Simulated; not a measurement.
Someone proposes this structure and relaxes it. C6H6O (intended: SMILES O1C=CC=CC=C1), flat, all ring bonds of one length.

```xyz
13

O      0.0000    -1.8233     0.0000
C      1.2631    -1.2150     0.0000
C      1.5751     0.1518     0.0000
C      0.7010     1.2479     0.0000
C     -0.7010     1.2479     0.0000
C     -1.5751     0.1518     0.0000
C     -1.2631    -1.2150     0.0000
H      2.1097    -1.8902     0.0000
H      2.6316     0.3929     0.0000
H      1.1712     2.2243     0.0000
H     -1.1712     2.2243     0.0000
H     -2.6316     0.3929     0.0000
H     -2.1097    -1.8902     0.0000
```
Charge 0, spin multiplicity 1.

Q: What does the optimisation end at, by PBE0-D3(BJ)/def2-TZVP, restricted?

A: After 6 energy evaluations the energy has fallen by 16.0 kcal/mol and the intended bonds are there. The end point (C2v): first-order saddle, 127i cm⁻¹. The lowest imaginary mode moves mainly H12, H9, H8, H13, H10. The symmetry of the start probably held the run here.
Followed downhill from there, the structure relaxes by a further 3.89 kcal/mol and now the bonds are those of the previous point (now against before: sorted bond angles differing by up to 14°; C–C–O–C torsions 68° against 0°). The end point (Cs): minimum.

Final geometry:
```xyz
13

O      0.0000    -1.5030    -0.7380
C      1.1317    -1.1479    -0.0346
C      1.4860     0.1216     0.1703
C      0.6737     1.2678    -0.1608
C     -0.6737     1.2678    -0.1608
C     -1.4860     0.1216     0.1703
C     -1.1317    -1.1479    -0.0346
H      1.7364    -1.9911     0.2857
H      2.4479     0.2925     0.6431
H      1.1898     2.2085    -0.3244
H     -1.1898     2.2085    -0.3244
H     -2.4479     0.2925     0.6431
H     -1.7364    -1.9911     0.2857
```

Bonds are judged by distance (1.2 times the sum of covalent radii, 1.32 for bridging hydrogen, 1.5 where pieces are held stiffly; atoms across a flat four-ring of two O, N, S or halogen bridges, and doubly bridged s-block atoms, are not joined).
